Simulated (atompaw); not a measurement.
samarium PAW (atompaw): all-electron and pseudo phase curves

Sm, PAW, made with atompaw 4.2.0.5 (PBEsol, non-relativistic). Core [Kr] 4d10, reference 4f6 5s2 5p6 5d0 6s1 6p0 (charge +1). Waves: 5s (bound): rc 2.10 bohr; 6s (bound): rc 2.10 bohr; 5p (bound): rc 2.70 bohr; 6p (bound, empty): rc 3.00 bohr; 5d (bound, empty): rc 3.00 bohr; 5d channel at 0.8 Ry: rc 3.00 bohr; 4f (bound): rc 0.80 bohr; 4f channel at -0.5 Ry: rc 0.80 bohr. Local part: ultrasoft scheme with l = 4 at 1 Ry, radius 2.75 bohr. Core correction: smooth core density matched at 1.50 bohr. Augmentation charge: sinc compensation charge, radius 2.65 bohr; PAW radius 3.00 bohr; waves and projectors: custom polynom vanderbiltortho.

The phase is arctan(r·u′/u) with u = r·R(r), unwrapped; energies in Ry, scanned from -5 to 5 Ry. A pole is an energy at which the radial function vanishes at the test radius. The pseudo phase is shifted by a multiple of π to meet the all-electron one at the reference energy, and phase errors are pseudo minus all-electron; the curves can meet again beyond the range given. Levels narrower than the energy grid can be missing from the lists of poles.

```json
{"channel": "s", "radius (bohr)": "3.00", "reference energy (Ry)": "-0.58", "poles, all-electron": "-3.17, 2.40", "poles, pseudo": "-3.17, 1.50, 4.43", "unbroken range about the reference energy with phases within 0.05 rad": "below 0.8", "phase error 1 Ry above the reference energy (rad)": "-0.041"}
{"channel": "p", "radius (bohr)": "3.00", "reference energy (Ry)": "-0.39", "poles, all-electron": "-1.92, 3.40", "poles, pseudo": "-1.92, -0.26", "unbroken range about the reference energy with phases within 0.05 rad": "below -0.3", "phase error 1 Ry above the reference energy (rad)": "-2.790"}
{"channel": "d", "radius (bohr)": "3.00", "reference energy (Ry)": "-0.57", "poles, all-electron": "0.14", "poles, pseudo": "0.14", "unbroken range about the reference energy with phases within 0.05 rad": "the whole range", "phase error 1 Ry above the reference energy (rad)": "+0.000"}
{"channel": "f", "radius (bohr)": "3.00", "reference energy (Ry)": "-0.86", "poles, all-electron": "-0.83, 2.76", "poles, pseudo": "-0.83, 2.07", "unbroken range about the reference energy with phases within 0.05 rad": "below 0.7", "phase error 1 Ry above the reference energy (rad)": "-0.002"}
```

Note: ghost state, extra bound levels that the all-electron valence spectrum of the same l lacks: p at -3.4 eV. A true bound ghost makes a file unfit for plane-wave use.

Phases in the s channel:

```json
{"E (Ry)": "-5.00", "all-electron": "1.390", "pseudo": "1.389"}
{"E (Ry)": "-4.76", "all-electron": "1.382", "pseudo": "1.381"}
{"E (Ry)": "-4.52", "all-electron": "1.372", "pseudo": "1.371"}
{"E (Ry)": "-4.28", "all-electron": "1.359", "pseudo": "1.358"}
{"E (Ry)": "-4.04", "all-electron": "1.341", "pseudo": "1.340"}
{"E (Ry)": "-3.80", "all-electron": "1.311", "pseudo": "1.310"}
{"E (Ry)": "-3.56", "all-electron": "1.235", "pseudo": "1.233"}
{"E (Ry)": "-3.32", "all-electron": "-0.242", "pseudo": "-0.248"}
{"E (Ry)": "-3.08", "all-electron": "-1.653", "pseudo": "-1.653"}
{"E (Ry)": "-2.84", "all-electron": "-1.733", "pseudo": "-1.734"}
{"E (Ry)": "-2.60", "all-electron": "-1.770", "pseudo": "-1.771"}
{"E (Ry)": "-2.36", "all-electron": "-1.798", "pseudo": "-1.799"}
{"E (Ry)": "-2.12", "all-electron": "-1.825", "pseudo": "-1.827"}
{"E (Ry)": "-1.88", "all-electron": "-1.856", "pseudo": "-1.857"}
{"E (Ry)": "-1.64", "all-electron": "-1.892", "pseudo": "-1.893"}
{"E (Ry)": "-1.40", "all-electron": "-1.938", "pseudo": "-1.940"}
{"E (Ry)": "-1.16", "all-electron": "-2.001", "pseudo": "-2.002"}
{"E (Ry)": "-0.92", "all-electron": "-2.093", "pseudo": "-2.094"}
{"E (Ry)": "-0.68", "all-electron": "-2.242", "pseudo": "-2.242"}
{"E (Ry)": "-0.44", "all-electron": "-2.506", "pseudo": "-2.507"}
{"E (Ry)": "-0.20", "all-electron": "-2.987", "pseudo": "-2.997"}
{"E (Ry)": "0.04", "all-electron": "-3.608", "pseudo": "-3.638"}
{"E (Ry)": "0.28", "all-electron": "-4.045", "pseudo": "-4.083"}
{"E (Ry)": "0.52", "all-electron": "-4.282", "pseudo": "-4.325"}
{"E (Ry)": "0.76", "all-electron": "-4.418", "pseudo": "-4.466"}
{"E (Ry)": "1.00", "all-electron": "-4.505", "pseudo": "-4.561"}
{"E (Ry)": "1.24", "all-electron": "-4.564", "pseudo": "-4.636"}
{"E (Ry)": "1.48", "all-electron": "-4.608", "pseudo": "-4.705"}
{"E (Ry)": "1.72", "all-electron": "-4.643", "pseudo": "-4.789"}
{"E (Ry)": "1.96", "all-electron": "-4.671", "pseudo": "-4.938"}
{"E (Ry)": "2.20", "all-electron": "-4.695", "pseudo": "-5.520"}
{"E (Ry)": "2.44", "all-electron": "-4.716", "pseudo": "-7.224"}
{"E (Ry)": "2.68", "all-electron": "-4.736", "pseudo": "-7.574"}
{"E (Ry)": "2.92", "all-electron": "-4.754", "pseudo": "-7.681"}
{"E (Ry)": "3.16", "all-electron": "-4.772", "pseudo": "-7.736"}
{"E (Ry)": "3.40", "all-electron": "-4.791", "pseudo": "-7.771"}
{"E (Ry)": "3.64", "all-electron": "-4.810", "pseudo": "-7.797"}
{"E (Ry)": "3.88", "all-electron": "-4.831", "pseudo": "-7.818"}
{"E (Ry)": "4.12", "all-electron": "-4.855", "pseudo": "-7.835"}
{"E (Ry)": "4.36", "all-electron": "-4.883", "pseudo": "-7.850"}
{"E (Ry)": "4.60", "all-electron": "-4.918", "pseudo": "-7.864"}
{"E (Ry)": "4.84", "all-electron": "-4.965", "pseudo": "-7.876"}
```

Run time: the atompaw run behind this took 0.96 s (wall time) on one thread (processor not recorded).
